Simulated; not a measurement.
Consider the formal exchange of groups at the Sn–N bond: `C#C[NH][SnH3]` + `FCCF` → `FC[CH](F)[SnH3]` + `C#CN`.

Program: an electronic-structure code. Geometries: PBE0-D4/def2-TZVP. ΔE: electronic, gas phase. CCSD(T)/CBS is the MP2 limit (def2-TZVPP, def2-QZVPP) plus CCSD(T) − MP2 in def2-TZVPP, frozen cores. This one scheme is used for every species. DFT in def2-TZVPP. B3LYP here is the variant with VWN-RPA as its local correlation; programs differ in this. Elements past krypton have def2 core potentials. For Sn outer-core shells are correlated without core-valence functions, which leaves a few kJ/mol of doubt a bond. Each species was taken in one conformer, which may not be the lowest.

`C#C[NH][SnH3]`:

Cartesian coordinates in Å:
```
C 1.900 -0.868 1.238
C 0.959 -0.159 0.983
N -0.114 0.564 0.663
Sn -1.147 0.176 -1.059
H 2.728 -1.485 1.488
H -0.131 1.498 1.045
H -1.779 -1.391 -0.879
H -2.344 1.386 -1.100
H -0.072 0.277 -2.378
```

`FCCF`:

Cartesian coordinates in Å:
```
F 0.593 -0.817 -1.438
C -0.244 0.000 -0.710
C 0.142 0.006 0.737
F 1.325 0.688 0.927
H -0.183 1.010 -1.127
H -1.267 -0.375 -0.812
H -0.640 0.504 1.320
H 0.274 -1.016 1.103
```

`FC[CH](F)[SnH3]`:

Cartesian coordinates in Å:
```
F 0.614 -1.704 1.988
C 0.699 -1.024 0.786
C -0.505 -0.170 0.559
F -1.622 -0.968 0.341
Sn -0.265 1.152 -1.164
H 0.805 -1.768 -0.010
H 1.598 -0.397 0.819
H -0.703 0.435 1.449
H -1.772 1.880 -1.469
H 0.908 2.337 -0.796
H 0.244 0.227 -2.502
```

`C#CN`:

Cartesian coordinates in Å:
```
C 0.366 -0.589 -1.268
C 0.023 -0.155 -0.201
N -0.397 0.275 1.000
H 0.672 -0.968 -2.212
H 0.324 0.346 1.703
H -0.989 1.091 0.978
```

```tsv
level	ΔE (kcal/mol)	difference from CCSD(T)/CBS
PBE-D4	8.0	-1.8
r2SCAN-D4	9.3	-0.5
PBE0-D4	9.1	-0.7
B3LYP-D4	10.0	0.2
ωB97X-V	9.9	0.1
ωB97M-V	9.2	-0.6
B2PLYP	10.6	0.8
PBE	8.1	-1.7
r2SCAN	9.4	-0.4
PBE0	9.2	-0.6
B3LYP	10.2	0.4
HF/def2-TZVPP	14.2	4.4
MP2/def2-TZVPP	10.7	0.9
SCS-MP2/def2-TZVPP	11.4	1.6
CCSD/def2-TZVPP	10.4	0.6
CCSD(T)/def2-TZVPP	10.0	0.2
HF/def2-QZVPP	14.5	4.7
MP2/def2-QZVPP	10.8	1.0
SCS-MP2/def2-QZVPP	11.4	1.6
HF/CBS(def2)	14.6	4.8
MP2/CBS(def2)	10.6	0.8
CCSD/CBS(def2)	10.2	0.4
CCSD(T)/CBS	9.8	0
```

Largest T1 diagnostic among the species: 0.014.

In def2-TZVPP, CCSD(T) changes the Hartree–Fock value by −4.2 kcal/mol (the triples alone add −0.4 kcal/mol) and MP2 changes it by −3.5 kcal/mol. From PBE to PBE0 (25 % exact exchange), in def2-TZVPP and without D4, ΔE moves by +1.1 kcal/mol.

CCSD(T)/CBS has its own doubt, a few kJ/mol and more with outer-core shells, so smaller differences from it don't rank the levels.

Wall times of runs on species here (6 to 11 atoms): PBE-D4/def2-TZVPP single point (4 runs), 0.6 to 3.4 s each on 2 to 4 threads; B97M-V/def2-TZVPP single point (3 runs), 1.4 to 12 s each on 2 to 4 threads; r2SCAN-D4/def2-TZVPP single point (4 runs), 0.95 to 6.5 s each on 2 to 4 threads; PBE0-D4/def2-TZVP relaxation (4 runs), 4.1 to 45 s each on 2 to 4 threads; PBE0-D4/def2-TZVP vibrational analysis (3 runs), 15 s to 2.9 min each on 2 to 4 threads; CCSD(T)/def2-QZVPP single point, 2.9 min on 2 threads. They ran on Arm Neoverse V1 or Arm Neoverse V2 (where recorded). Some hosts were shared, and the program was a development build.
